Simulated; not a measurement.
Q: The mean radii <r> (bohr) of the occupied orbitals of an atom or ion are listed with their occupations. Method: Dirac Kohn-Sham, exchange-only PBE, spin-unpolarised, spherical densities, finite nucleus; Fermi nuclear charge, rms radius of each element as measured or else 0.836 A^(1/3) + 0.57 fm; computed with a radial shooting solver on a logarithmic mesh with Libxc functionals.

orbital  occ.      <r>
1s1/2       2  0.01162
2s1/2       2  0.04784
2p1/2       2  0.03804
2p3/2       4  0.04974
3s1/2       2   0.1253
3p1/2       2   0.1169
3p3/2       4   0.1377
3d3/2       4   0.1180
3d5/2       6   0.1240
4s1/2       2   0.2700
4p1/2       2   0.2666
4p3/2       4   0.3060
4d3/2       4   0.2991
4d5/2       6   0.3103
4f5/2       6   0.2921
4f7/2       8   0.2974
5s1/2       2   0.5463
5p1/2       2   0.5612
5p3/2       4   0.6440
5d3/2       4   0.7010
5d5/2       6   0.7291
6s1/2       2    1.206
6p1/2       2    1.339
6p3/2       3    1.623
5f5/2       6    1.023
5f7/2       8    1.063
7s1/2       2    3.298

Name the element and its charge. Open shells, if any, fill j = l - 1/2 first.

A: Z = 102, nobelium, charge +1: No+ in [Hg] 5f14 6p5 7s2. The 1s radius gives Z: for a bare nucleus <r> = (2 gamma + 1)/(2Z) with gamma = sqrt(1 - (Z/c)^2), 0.01145 bohr for Z = 102, and screening makes it slightly larger (0.01162 here). The occupations add up to 101, and the charge is Z minus that.

Timing: the calculation behind this took 0.24 s of wall time on one thread (processor not recorded).
